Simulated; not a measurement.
U3+, configuration [Rn] 5f3. Method: scalar-relativistic Kohn-Sham, HCTH/407, spin-unpolarised, spherical densities, point nucleus; computed with a radial shooting solver on a logarithmic mesh with Libxc functionals.

X-ray form factor f0, the Fourier transform of the density (f0(0) = 89):

| sin(theta)/lambda (1/angstrom) | f0 (electrons) |
|---|---|
| 0.05 | 88.068 |
| 0.1 | 85.467 |
| 0.15 | 81.695 |
| 0.2 | 77.346 |
| 0.25 | 72.917 |
| 0.3 | 68.719 |
| 0.4 | 61.423 |
| 0.5 | 55.419 |
| 0.6 | 50.285 |
| 0.8 | 41.855 |
| 1 | 35.419 |
| 1.25 | 29.230 |
| 1.5 | 24.313 |
| 2 | 17.622 |

Timing: the run behind this needed 0.21 s of wall time on one thread (processor not recorded).
